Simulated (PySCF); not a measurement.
Bonds: Ag1-C2 2.018 Å, Ag1-Cl8 2.284 Å, C2-N3 1.163 Å, N3-C4 1.407 Å. C4 carries H5, H6, H7.

Geometry: PBE0-D3(BJ)/def2-SVP; GIAO absolute shieldings from PySCF 2.14, gas phase, scalar relativity only through the core potential, averaged over equivalent atoms.

At PBE0/pcSseg-1 (def2-TZVP on Ag) (130 basis functions, 9.4 s wall time on 1 thread of an Arm Neoverse V1, shared host):
```csv
atoms,σ (ppm)
C2,38.8
C4,158.1
N3,93.8
H5/H6/H7,27.95
Cl8,1056.9
```

Estimate the result of repeating the calculation with B3LYP/pcSseg-1 (def2-TZVP on Ag).

Results:


```
   atoms  σ at B3LYP/pcSseg-1 (def2-TZVP on Ag)  change
      C2                                   35.3    -3.5
      C4                                  153.1    -5.0
      N3                                   91.4    -2.4
H5/H6/H7                                  28.06   +0.11
     Cl8                                 1030.6   -26.3
```

The largest change is at Cl8 (chlorine bonded to Ag). Cost: 130 basis functions, 8.9 s wall time on 1 thread of an Arm Neoverse V1, shared host.

Ag is described by an effective core potential, so it has no shielding of its own here; spin–orbit effects on the atoms bonded to it, which can be large, are absent, and the values of these neighbours are rough.
